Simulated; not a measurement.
All-electron atom: the hassium ion Hs+ in [Rn] 5f14 6d3 7s2 7d2 (not the ground configuration). Method: scalar-relativistic Kohn-Sham, BLYP, spin-unpolarised, spherical densities, finite nucleus; Fermi nuclear charge, rms radius 5.97 fm (estimated from 0.836 A^(1/3) + 0.57 fm); computed with a radial shooting solver on a logarithmic mesh with Libxc functionals. Some entries of the table are withheld. Estimate them.

| orbital | occ. | eigenvalue (hartree) | <r> (bohr) | r(max) (bohr) |
|---|---|---|---|---|
| 1s | 2 | -6400.270 | 0.01051 | 0.005804 |
| 2s | 2 | -1280.452 | 0.04408 | 0.03682 |
| 2p | 6 | -986.8640 | 0.04358 | 0.03347 |
| 3s | 2 | -340.0493 | 0.1147 | 0.1060 |
| 3p | 6 | (1) | 0.1231 | 0.1133 |
| 3d | 10 | -209.5666 | 0.1133 | 0.09359 |
| 4s | 2 | -95.47875 | 0.2449 | 0.2348 |
| 4p | 6 | -69.93949 | 0.2720 | 0.2598 |
| 4d | 10 | -50.25097 | 0.2808 | (2) |
| 4f | 14 | -31.40825 | 0.2679 | 0.2219 |
| 5s | 2 | -24.28352 | 0.4873 | 0.4706 |
| 5p | 6 | -15.88200 | (3) | 0.5346 |
| 5d | 10 | -8.85450 | 0.6367 | 0.5902 |
| 6s | 2 | -4.67646 | (4) | 0.9520 |
| 6p | 6 | -2.53889 | 1.275 | 1.155 |
| 5f | 14 | -2.41039 | 0.7985 | 0.6694 |
| 6d | 3 | -0.89170 | 1.800 | 1.523 |
| 7s | 2 | -0.86466 | 2.395 | (5) |
| 7d | 2 | -0.17699 | 5.352 | 4.741 |

Answer. 
(1) 3p eigenvalue (hartree): -261.2576
(2) 4d r(max) (bohr): 0.2623
(3) 5p <r> (bohr): 0.5600
(4) 6s <r> (bohr): 1.022
(5) 7s r(max) (bohr): 2.164

The run behind this took 0.2 s of wall time on one thread (processor not recorded).
